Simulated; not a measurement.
All-electron atom: Rh IV in [Ar] 3d10 4s2 4p4 4d6 5d2 (not the ground configuration).

Calculated with a radial shooting solver on a logarithmic mesh with Libxc functionals: non-relativistic Kohn-Sham, SCAN, spin-unpolarised, spherical densities, point nucleus; meta-GGA in the generalised Kohn-Sham scheme; relativity is left out, which matters for an element this heavy.

Energy parts (eV):
total: -127358.473
kinetic: 127305.397
electron-nucleus: -300862.710
Hartree: 49846.149
exchange-correlation: -3647.308

Orbitals (lengths in bohr, moments of r in powers of bohr; r(max) is where P^2 peaks):
orbital  occ.  eigenvalue (eV)   <1/r>      <r>   r(max)     <r^2>
1s          2        -22481.02   44.48  0.03385  0.02240  0.001534
2s          2        -3263.974   10.10   0.1471   0.1245   0.02545
2p          6        -3027.155   10.08   0.1260  0.09795   0.01932
3s          2        -636.4319   3.569   0.4016   0.3622    0.1843
3p          6        -541.8588   3.475   0.3949   0.3494    0.1810
3d         10        -368.9552   3.308   0.3694   0.2921    0.1628
4s          2        -134.7674   1.383   0.9833   0.8992     1.089
4p          4        -104.9291   1.285    1.045   0.9400     1.240
4d          6         -56.3634   1.057    1.243    1.055     1.794
5d          2         -17.9834  0.3721    3.448    3.157     13.31

The highest occupied level is 5d at -17.983 eV. The density falls to 0.001 e/bohr^3 at r = 4.81 bohr.

Empty levels of this run are not shown, since the potential may be unsettled where no density lies.

Run time: the run behind this took 0.11 s (wall time) on one thread (processor not recorded).
